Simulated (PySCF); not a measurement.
Al(Cl)(H)(NHMe) (CH₅AlClN), SMILES C[NH][AlH][Cl]. Atoms are numbered in the order given.

```xyz
9

Al     0.6175     0.1043     0.0000
Cl    -0.2701     2.0232     0.0000
H      2.1775    -0.0730     0.0000
N     -0.4720    -1.2901     0.0000
C     -0.1284    -2.7024     0.0000
H     -1.4781    -1.1377     0.0000
H     -0.5134    -3.2329    -0.8911
H     -0.5134    -3.2329     0.8911
H      0.9665    -2.8279     0.0000
```
Charge 0, spin multiplicity 1.

Coordinates come from a B3LYP-D3(BJ)/def2-SVP optimisation. The values are those of a single conformer.

All values below come from PBE0/def2-TZVP in PySCF.

ESP charges are fitted to the potential on shells at 1.4 to 2.0 van der Waals radii. Atomic charges (e):

```tsv
atom	meta-Löwdin	Mulliken	Löwdin	ESP fit	IAO
Al1	0.73	0.47	-0.19	0.67	0.91
Cl2	-0.35	-0.29	0.25	-0.29	-0.38
H3	-0.14	-0.09	-0.11	-0.18	-0.21
N4	-0.58	-0.41	-0.12	-0.64	-0.71
C5	-0.22	-0.29	-0.36	0.04	-0.29
H6	0.23	0.22	0.18	0.30	0.26
H7	0.11	0.13	0.11	0.03	0.13
H8	0.11	0.13	0.11	0.03	0.13
H9	0.11	0.13	0.12	0.05	0.14
```
